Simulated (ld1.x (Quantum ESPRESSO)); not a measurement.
Logarithmic derivatives: Fe (Z = 26), PAW

iron, PAW, made with ld1.x (Quantum ESPRESSO) 7.5 (LDA (PZ), scalar-relativistic). Core [Ar], reference 3d6 4s0.5 4p0 (charge +1.5). Waves: 4s (bound): rcut 1.90, rcutus 2.40 bohr; 4s channel at 2.15 Ry: rcut 1.90, rcutus 2.40 bohr; 4p (bound, empty): rcut 1.80, rcutus 2.25 bohr; 4p channel at 0.95 Ry: rcut 1.80, rcutus 2.25 bohr; 3d (bound): rcut 1.60, rcutus 1.85 bohr; 3d channel at -0.75 Ry: rcut 1.60, rcutus 1.85 bohr. Local part: all-electron potential smoothed inside 1.45 bohr (lloc = -1). Core correction: a·sin(br)/r model core, default radius (ld1.x builds one for every PAW set, though the input has nlcc=.false.). Augmentation charge: BG, radius 1.25 bohr.

The phase is arctan(r·u′/u) with u = r·R(r), unwrapped; energies in Ry, scanned from -4 to 5 Ry. A pole is an energy at which the radial function vanishes at the test radius. The pseudo phase is shifted by a multiple of π to meet the all-electron one at the reference energy, and phase errors are pseudo minus all-electron; the curves can meet again beyond the range given. Levels narrower than the energy grid can be missing from the lists of poles.

A narrow feature of the pseudo curve, probably an extra level, lies near -0.62 Ry in the s channel; the grid steps over it, so the window and error are not given (n/a).

Question: For each channel, where are the poles, and over which energies does the pseudopotential scatter like the atom?

Answer:

```json
{"channel": "s", "radius (bohr)": "2.61", "reference energy (Ry)": "-1.21", "poles, all-electron": "0.47", "poles, pseudo": "0.47", "unbroken range about the reference energy with phases within 0.05 rad": "n/a", "phase error 1 Ry above the reference energy (rad)": "n/a"}
{"channel": "p", "radius (bohr)": "2.61", "reference energy (Ry)": "-0.80", "poles, all-electron": "1.45", "poles, pseudo": "1.45, 3.34", "unbroken range about the reference energy with phases within 0.05 rad": "below 2.8", "phase error 1 Ry above the reference energy (rad)": "-0.000"}
{"channel": "d", "radius (bohr)": "2.61", "reference energy (Ry)": "-1.55", "poles, all-electron": "-1.43, 3.16", "poles, pseudo": "-1.43, 3.17", "unbroken range about the reference energy with phases within 0.05 rad": "the whole range", "phase error 1 Ry above the reference energy (rad)": "-0.000"}
```

Phases in the s channel:

```json
{"E (Ry)": "-4.00", "all-electron": "1.312", "pseudo": "1.312"}
{"E (Ry)": "-3.52", "all-electron": "1.278", "pseudo": "1.277"}
{"E (Ry)": "-3.04", "all-electron": "1.226", "pseudo": "1.225"}
{"E (Ry)": "-2.56", "all-electron": "1.139", "pseudo": "1.137"}
{"E (Ry)": "-2.08", "all-electron": "0.954", "pseudo": "0.952"}
{"E (Ry)": "-1.60", "all-electron": "0.403", "pseudo": "0.402"}
{"E (Ry)": "-1.12", "all-electron": "-0.773", "pseudo": "-0.774"}
{"E (Ry)": "-0.64", "all-electron": "-1.279", "pseudo": "-1.292"}
{"E (Ry)": "-0.16", "all-electron": "-1.457", "pseudo": "-1.455"}
{"E (Ry)": "0.32", "all-electron": "-1.550", "pseudo": "-1.549"}
{"E (Ry)": "0.80", "all-electron": "-1.612", "pseudo": "-1.612"}
{"E (Ry)": "1.28", "all-electron": "-1.664", "pseudo": "-1.664"}
{"E (Ry)": "1.76", "all-electron": "-1.716", "pseudo": "-1.715"}
{"E (Ry)": "2.24", "all-electron": "-1.776", "pseudo": "-1.776"}
{"E (Ry)": "2.72", "all-electron": "-1.862", "pseudo": "-1.862"}
{"E (Ry)": "3.20", "all-electron": "-2.011", "pseudo": "-2.011"}
{"E (Ry)": "3.68", "all-electron": "-2.360", "pseudo": "-2.359"}
{"E (Ry)": "4.16", "all-electron": "-3.282", "pseudo": "-3.282"}
{"E (Ry)": "4.64", "all-electron": "-4.075", "pseudo": "-4.078"}
```

Run time: the run behind this needed 1.3 s of wall time on one thread (processor not recorded).
